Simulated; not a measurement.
`BOC([SiH3])Br` + H–F → `BOC(F)Br` + SiH₄  (substitution at a C–Si bond)

Program: an electronic-structure code. Geometries: PBE0-D4/def2-TZVP. ΔE: electronic, gas phase. CCSD(T)/CBS adds triple-zeta CCSD(T) − MP2 to the extrapolated MP2 energy (def2 sets, frozen cores). This one scheme is used for every species. Functionals use def2-TZVPP. For Br outer-core shells are correlated without core-valence functions, which leaves a few kJ/mol of doubt a bond. Scalar relativity is left out up to krypton. One conformer a species, not always the lowest.

`BOC([SiH3])Br`:

```xyz
11

B    -1.499    1.285   -0.086
O    -0.214    1.254    0.332
C     0.792    0.415   -0.153
Si    0.632   -1.373    0.475
Br    0.871    0.337   -2.120
H    -2.214    2.023    0.522
H    -1.869    0.607   -0.998
H     1.744    0.871    0.115
H    -0.656   -1.910   -0.024
H     1.781   -2.164   -0.024
H     0.631   -1.345    1.962
```

H–F:

Z-matrix (Å, degrees):
```
F
H 1 0.920
```

`BOC(F)Br`:

Cartesian coordinates in Å:
```
B -0.366 -0.080 1.358
O -0.162 0.669 0.245
C 0.127 0.088 -0.959
F -0.688 0.607 -1.886
Br 1.970 0.474 -1.461
H -0.301 -1.275 1.285
H -0.608 0.516 2.360
H 0.027 -0.999 -0.943
```

SiH₄:

```xyz
5

Si    0.000    0.000    0.000
H     1.389   -0.112   -0.511
H    -0.610    1.259   -0.497
H     0.018    0.012    1.484
H    -0.797   -1.158   -0.476
```

```tsv
level	ΔE (kJ/mol)	difference from CCSD(T)/CBS
r2SCAN-D4	25.8	-20.7
B97M-V	19.2	-27.3
r2SCANh-D4	27.2	-19.3
r2SCAN0-D4	28.9	-17.6
ωB97M-V	30.1	-16.4
PBE	24.5	-22.0
BHLYP	17.0	-29.5
CAM-B3LYP	15.7	-30.8
CCSD(T)/def2-SVP	14.5	-32.0
MP2/def2-QZVPP	52.8	6.3
CCSD(T)/CBS	46.5	0
```

Largest T1 diagnostic among the species: 0.012.

The D4 term adds +12.8 kJ/mol with B3LYP and +6.9 kJ/mol with PBE0; it sums over pairs of atoms, weighted by their polarisabilities, and B3LYP, whose exchange is more repulsive, gets the larger term. In def2-TZVPP, CCSD(T) changes the Hartree–Fock value by +31.1 kJ/mol (the triples alone add +3.2 kJ/mol) and MP2 changes it by +41.5 kJ/mol.

CCSD(T)/CBS has its own doubt, a few kJ/mol and more with outer-core shells, so smaller differences from it don't rank the levels.

B3LYP here is the variant with VWN-RPA as its local correlation; programs differ in this.

Wall times of runs on species here (2 to 11 atoms): PBE0-D4/def2-TZVPP single point (4 runs), 0.15 to 3.6 s each on 2 to 4 threads; r2SCANh-D4/def2-TZVPP single point (4 runs), 0.45 to 6 s each on 2 to 4 threads; CCSD(T)/def2-SVP single point (4 runs), 0.15 to 9.5 s each on 2 to 4 threads; CCSD(T)/def2-QZVPP single point (2 runs), 0.75 to 12 s each on 2 threads; MP2/def2-QZVPP single point (2 runs), 14 to 26 s each on 4 threads; CCSD(T)/def2-TZVPP single point (4 runs), 0.25 s to 4.4 min each on 2 to 4 threads. The processor was Arm Neoverse V2 (where recorded). Some hosts were shared with other jobs. The program was a development build.
